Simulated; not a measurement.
BMe2(trop) (C₉H₁₁BO₂). Charge 0, multiplicity 1. Geometry PBE-D4/def2-SVP, basis def2-TZVP.

```
run  HOMO (eV)  LUMO (eV)
  A      -5.46      -3.20
  B      -5.38      -3.11
  C      -6.43      -2.50
  D      -5.63      -3.13
```

Task: The runs used PBE, PBE0, r2SCAN, revPBE. Estimate which is which.

Result: A PBE (0 % exact exchange); B revPBE (0 % exact exchange); C PBE0 (25 % exact exchange); D r2SCAN (0 % exact exchange). Exact exchange lowers occupied and raises empty levels; among semilocal functionals meta-GGAs tend to open the gap a little, and such runs are hard to tell apart. The gap grows from 2.26 eV (PBE) to 3.93 eV (PBE0).

Timing: 4 timed runs behind this (inputs of 23 atoms) needed 15 to 29 s of wall time each, on 4 threads of Arm Neoverse V1. Among them: PBE-D4/def2-TZVP single point, 16 s. The hosts were shared, and the program was a development build.
